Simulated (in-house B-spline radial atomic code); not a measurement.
**RPA and G0W0 on TPSS: the radon ion Rn⁶⁺**

Configuration [Xe] 4f14 5d10 6s2, mean-field start TPSS. Computed with a B-spline radial code for spherical atoms: all electrons, scalar-relativistic (spin-free one-electron X2C), finite nucleus, each spin shell either full or empty, empty states to l = 9 with an (l + 1/2)⁻⁴ tail; G0W0 by contour deformation at full frequency.

Without the two-electron picture change, the correlation of inner shells comes somewhat too large for so heavy an element.

Command:
```bash
python run_gw.py task.json out
```
Settings (radii: box in bohr, nucleus in fm):
```
Z                        86
electrons                80
configuration            [Xe] 4f14 5d10 6s2
hamiltonian              x2c
method                   tpss,tpss
lmax                     9
rms_radius               5.6915
spin_polarised           False
box_radius               9.29
intervals                66
ion_configuration        [Xe] 4f14 5d10 6s1
```

Cost of the run: 10 s on 1 thread of Arm Neoverse V2, with other jobs on the host.

Energies (hartree):

```
                                     term         value
                         mean-field total  -23554.02741
Hartree-Fock functional on these orbitals  -23548.47521
                      direct second order       -8.3127
                    second-order exchange        2.0482
                         SOSEX correction        1.9348
```

**Question.** What is the RPA correlation energy, and what remains with SOSEX?

**Answer.** RPA gives -7.3557 hartree (-2.5 eV per electron); RPA + SOSEX gives -5.4209, and the second-order doubles -6.2645 hartree (no singles). RPA lacks exchange-type terms and so overcorrelates at short range.

Quasi-particle levels (eV):

```csv
level,occupied,mean field,Σx - vxc,Σc,QP weight,G0W0
6s,yes,-84.69,-3.96,?,?,?
6p,no,-65.98,6.17,-1.74,0.970,-61.56
```

G0W0 = mean field + (Σx - vxc) + Σc, with Σc (partial-wave tail included) taken at the quasi-particle energy. Only the outer levels were computed. Levels of low weight are left out.

**Question.** Where does G0W0 put 6s?

**Answer.** At -91.38 eV, with Σc = -2.73 eV and a quasi-particle weight of 0.969. The tabulated removal energy is 88 ± 2 eV (NIST, tabulated theory); the calculation leaves out spin-orbit coupling, Breit and QED terms, and what these don't explain is the method's own error.

**Question.** What does it cost to remove one electron (to [Xe] 4f14 5d10 6s1) by differences of total energies, each species on its own start (correlation terms add to the Hartree-Fock functional)?

**Answer.** TPSS 90.80 eV, Hartree-Fock functional 88.25 eV, + RPA 91.25 eV, + RPA + SOSEX 90.61 eV, + second order 92.29 eV. Tabulated: 88 ± 2 eV (NIST, tabulated theory); the calculation leaves out spin-orbit coupling, Breit and QED terms, and what these don't explain is the method's own error.
